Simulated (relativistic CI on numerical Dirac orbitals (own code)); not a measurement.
**Slater and spin-orbit integrals, Ts VI**

Computed by Dirac-Coulomb-Breit CI, orbitals from a KLI potential per configuration, model QED, valence Slater integrals scaled by 0.85, P86 correlation energy added to each configuration (own radial code, finite nucleus).

Slater integrals F^k, G^k are unscaled and averaged over j, outside the closed core [Rn] 5f14; ζ comes from projecting the Hamiltonian with its Breit term on Σ l·s of the shell.

- 6d¹⁰7s7p: G^1(7s,7p) = 52515, ζ(7p) = 69556 cm⁻¹; <r>(7s) = 1.762, <r^2>(7s) = 3.439, <r>(7p) = 2.242, <r^2>(7p) = 5.613 (bohr units).
- 6d¹⁰7s7d: G^2(7s,7d) = 10210, ζ(7d) = 3463.1 cm⁻¹; <r>(7s) = 1.748, <r^2>(7s) = 3.387, <r>(7d) = 3.107, <r^2>(7d) = 10.69 (bohr units).
- 6d⁹7s²6f: ζ(6d) = 19295, F^2(6d,6f) = 46259, F^4(6d,6f) = 28048, G^1(6d,6f) = 46222, G^3(6d,6f) = 28836, G^5(6d,6f) = 20691, ζ(6f) = 311.64 cm⁻¹; <r>(6d) = 1.313, <r^2>(6d) = 1.938, <r>(6f) = 2.228, <r^2>(6f) = 5.687 (bohr units).

Averages of the first 10 configurations, taken without configuration mixing, which lowers the lowest level and can move excited configurations by several eV; other configurations of the list can lie among them:

```json
{"Configuration": "6d¹⁰7s²", "Parity": "even", "States": "1", "Average energy above the lowest level (eV)": "0.3"}
{"Configuration": "6d¹⁰7s7p", "Parity": "odd", "States": "12", "Average energy above the lowest level (eV)": "21.7"}
{"Configuration": "6d¹⁰7s7d", "Parity": "even", "States": "20", "Average energy above the lowest level (eV)": "41.6"}
{"Configuration": "6d⁹7s²6f", "Parity": "odd", "States": "140", "Average energy above the lowest level (eV)": "51.6"}
{"Configuration": "6d⁹7s²7p", "Parity": "odd", "States": "60", "Average energy above the lowest level (eV)": "32.0"}
{"Configuration": "6d¹⁰7s7f", "Parity": "odd", "States": "28", "Average energy above the lowest level (eV)": "55.0"}
{"Configuration": "6d¹⁰7s6f", "Parity": "odd", "States": "28", "Average energy above the lowest level (eV)": "40.5"}
{"Configuration": "6d¹⁰7s8s", "Parity": "even", "States": "4", "Average energy above the lowest level (eV)": "40.3"}
{"Configuration": "6d¹⁰7s8p", "Parity": "odd", "States": "12", "Average energy above the lowest level (eV)": "47.7"}
{"Configuration": "6d¹⁰7p²", "Parity": "even", "States": "15", "Average energy above the lowest level (eV)": "45.3"}
```

Timing: the run behind this took 3.3 s on one thread of Intel Xeon Platinum 8375C (Ice Lake). The host was shared with other jobs, which can slow a run.
